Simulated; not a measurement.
Reactions of C$_{6}$H$_{10}$O$_{2}$ (`COC(=O)C1CCC1`).

Computed with an electronic-structure code on PBE0-D4/def2-TZVP structures; ΔE is electronic, products minus reactants. CCSD(T)/CBS is the MP2 limit (def2-TZVPP, def2-QZVPP) plus CCSD(T) − MP2 in def2-TZVPP, frozen cores. This one scheme is used for every species, atoms too. For atomizations the MP2-based limit and the directly extrapolated one differ by several kJ/mol either way, and by 10 to 25 for some Ge, Se and Sn compounds, so smaller differences from it don't rank the levels. Open shells (•) are unrestricted, without spin–orbit coupling. Spin–orbit coupling would lower the free atoms: a little for C, O. One conformer a species, not always the lowest.

Question: Order these by ΔE at CCSD(T)/CBS, lowest first. (Estimate.)
A. `COC(=O)C1CCC1` + H–F → `FC1CCC1` + `COC=O`
B. `COC(=O)C1CCC1` → `CO[C]=O`• + `[CH]1CCC1`•
C. `COC(=O)C1CCC1` → `CCC(=O)CC(C)=O`
D. `COC(=O)C1CCC1` → `C/C=C/C(=O)OCC`
E. `COC(=O)C1CCC1` + ethanol → `CCOC(=O)OC` + `C1CCC1`
F. `COC(=O)C1CCC1` + `FC(F)C(F)(F)F` → `COC(=O)C(F)(F)C(F)(F)F` + `C1CCC1`
G. `COC(=O)C1CCC1` → 6 C• + 10 H• + 2 O•

Answer: C (-0.53 eV), D (-0.37 eV), E (-0.12 eV), F (+0.48 eV), A (+0.64 eV), B (+4.35 eV), G (+78.88 eV).

Largest T1 diagnostic: 0.020, for `CO[C]=O`•.

Wall times of runs on species here (2 to 14 atoms): CCSD(T)/def2-QZVPP single point, 0.75 s on 2 threads; PBE0-D4/def2-TZVP vibrational analysis (9 runs), 1.2 s to 2.5 min each on 2 to 4 threads, plus one NVIDIA H100 GPU for one of the runs. They ran on AMD EPYC 7R13 or Arm Neoverse V1 (where recorded). Some hosts and some GPUs were shared with other jobs. The program was a development build.
